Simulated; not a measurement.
GaH7Si2, SMILES `[SiH3][SiH2][GaH2]`. The species carries charge 0 and has multiplicity 1.

Z-matrix (Å, degrees):
```
Si
Si 1 2.342
H 1 1.489 2 109.9
H 1 1.488 2 111.7 3 120.6
H 1 1.489 2 109.9 3 -118.8
Ga 2 2.406 1 109.0 3 59.2
H 2 1.491 1 107.8 3 -62.5
H 2 1.491 1 107.9 3 -178.9
H 6 1.572 2 120.5 1 -87.8
H 6 1.572 2 120.7 1 89.5
```

Q: What are the harmonic wavenumbers in cm⁻¹ at PBE0-D4/def2-TZVP (finite differences of forces, unscaled)? (Best estimate.)

A: the program gave: 66, 74, 91, 309, 318, 366, 429, 454, 537, 575, 663, 679, 760, 873, 918, 940, 943, 1953, 1960, 2193, 2203, 2210, 2221, 2222.

Q: Is this a minimum?

A: Yes, all 24 modes are real.

Q: Give the ideal-gas thermochemistry at 298.15 K and 1 bar (rigid rotor, harmonic oscillator; point group Cs, symmetry number 1).

A: Zero-point energy 143.3 kJ/mol; H(298) − E = 166.2 kJ/mol; entropy 368.2 J/(mol·K), of which translation 169.8, rotation 115.0, vibration 83.3; G(298) − E = 56.4 kJ/mol. Modes under 100 cm⁻¹ are hindered rotations or soft bends, so the harmonic entropy is rough.

Q: And at 400, 500, 600, 800 and 1000 K?

A: 
```json
{"T (K)": "400", "H − E (kJ/mol)": "179.2", "S (J/mol/K)": "405.6", "G − E (kJ/mol)": "17.0"}
{"T (K)": "500", "H − E (kJ/mol)": "193.7", "S (J/mol/K)": "437.7", "G − E (kJ/mol)": "-25.2"}
{"T (K)": "600", "H − E (kJ/mol)": "209.4", "S (J/mol/K)": "466.4", "G − E (kJ/mol)": "-70.5"}
{"T (K)": "800", "H − E (kJ/mol)": "243.9", "S (J/mol/K)": "515.9", "G − E (kJ/mol)": "-168.8"}
{"T (K)": "1000", "H − E (kJ/mol)": "281.5", "S (J/mol/K)": "557.9", "G − E (kJ/mol)": "-276.3"}
```

Wall times of runs on this molecule (10 atoms): PBE0-D4/def2-TZVP relaxation, 63 s; PBE0-D4/def2-TZVP vibrational analysis, 3.1 min. They ran on 2 threads of Arm Neoverse V2. The hosts were shared, so the times are rough. The program was a development build.
